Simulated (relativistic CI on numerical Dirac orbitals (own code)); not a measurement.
Computed by Dirac-Coulomb-Breit CI, KLI orbitals optimised for each configuration, model QED, unscaled Slater integrals (own radial code, finite nucleus).

The strongest absorption lines from the ground level of an ion, among the configurations computed and to levels below about 11700 eV (vacuum wavelength in nm, gf): 0.11164 (0.28), 0.13100 (0.071), 0.32730 (2), 0.33676 (0.16).

Which ion is it?
A. Fl CI
B. Cf LXXXV
C. Fl XCIX
D. Sg XCIII

A. Fl CI has 14 electrons and the ground level 3s2 3p2 3P_0; the strongest line goes to 3s2 3p 3d 3D°_1. The pattern of lines fixes the number of electrons, and along that sequence the line energies rise steadily with the charge (about as its square where n changes within one kind of shell, about linearly where n is kept but much faster in heavy ions where fine structure, which grows about as Z⁴, sets the gap, and irregularly where shells cross), which fixes Z. Configurations outside the model, such as inner-shell arrays, can give stronger lines. At this charge energies of transitions that change n are usually good to better than 1 %, and those within a shell (Δn = 0) to a few per cent.

LS names give the leading component of a level, which can be under half, so a name can repeat, a term be missing and a line seem to break the LS rules.

The run behind this needed 0.99 s of wall time on one thread (processor not recorded).
